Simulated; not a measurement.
Ionisation ladder of einsteinium, from Es LXXXIX to Es XCIX. Each ion is in the ground configuration listed by NIST, and IE = E(next ion) - E(this ion), with E = 0 for the bare nucleus. Calculated with a radial shooting solver on a logarithmic mesh with Libxc functionals: Dirac Kohn-Sham, exchange-only PBE, spin-unpolarised, spherical densities, finite nucleus; open shells fill j = l - 1/2 first; Fermi nuclear charge, rms radius 5.85 fm (estimated from 0.836 A^(1/3) + 0.57 fm).

Es LXXXIX: configuration [Ne] 3s1; IE, Delta-SCF (eV) 14701.7; -e(HOMO) (eV) 14608.9; HOMO 3s1/2; IE, NIST (eV) 14700; kind theory; error (eV) +1.7
Es XC: configuration [Ne]; IE, Delta-SCF (eV) 29755; -e(HOMO) (eV) 29522; HOMO 2p3/2; IE, NIST (eV) 29700; kind theory; error (eV) +55.2
Es XCI: configuration [He] 2s2 2p5; IE, Delta-SCF (eV) 30223; -e(HOMO) (eV) 29989; HOMO 2p3/2; IE, NIST (eV) 30100; kind theory; error (eV) +123.1
Es XCII: configuration [He] 2s2 2p4; IE, Delta-SCF (eV) 30692; -e(HOMO) (eV) 30458; HOMO 2p3/2; IE, NIST (eV) 30700; kind theory; error (eV) -7.7
Es XCIII: configuration [He] 2s2 2p3; IE, Delta-SCF (eV) 31162; -e(HOMO) (eV) 30927; HOMO 2p3/2; IE, NIST (eV) 31100; kind theory; error (eV) +62.1
Es XCIV: configuration [He] 2s2 2p2; IE, Delta-SCF (eV) 37640; -e(HOMO) (eV) 37338; HOMO 2p1/2; IE, NIST (eV) 37400; kind theory; error (eV) +240.2
Es XCV: configuration [He] 2s2 2p1; IE, Delta-SCF (eV) 38245; -e(HOMO) (eV) 37943; HOMO 2p1/2; IE, NIST (eV) 38100; kind theory; error (eV) +144.7
Es XCVI: configuration [He] 2s2; IE, Delta-SCF (eV) 39098; -e(HOMO) (eV) 38866; HOMO 2s1/2; IE, NIST (eV) 38900; kind theory; error (eV) +198.0
Es XCVII: configuration [He] 2s1; IE, Delta-SCF (eV) 39553; -e(HOMO) (eV) 39328; HOMO 2s1/2; IE, NIST (eV) 39451; kind theory; error (eV) +101.6
Es XCVIII: configuration [He]; IE, Delta-SCF (eV) 155296; -e(HOMO) (eV) 154326; HOMO 1s1/2; IE, NIST (eV) 154344; kind theory; error (eV) +951.6
Es XCIX: configuration 1s1; IE, Delta-SCF (eV) 157104; -e(HOMO) (eV) 156250; HOMO 1s1/2; IE, NIST (eV) 156927; kind theory; error (eV) +177.3

Reference values: NIST Atomic Spectra Database (exp. = measured, semi-emp. = semi-empirical, theory = theoretical value adopted there). Errors are taken from the NIST values before rounding. The ionisation energy per charge of the ion left behind rises most, in proportion, at Es XCVIII ([He]), from 407.76 to 1584.6 eV. Spin polarisation and multiplet splitting are left out, so open shells lie too high by an amount that depends on their filling.

Beside tabulated values, note that spin-unpolarised runs miss the spin-polarisation part of the exchange energy of open shells.

Time and hardware: 11 timed runs behind this needed 0.01 to 0.04 s of wall time each (median 0.03 s), on one thread (processor not recorded).
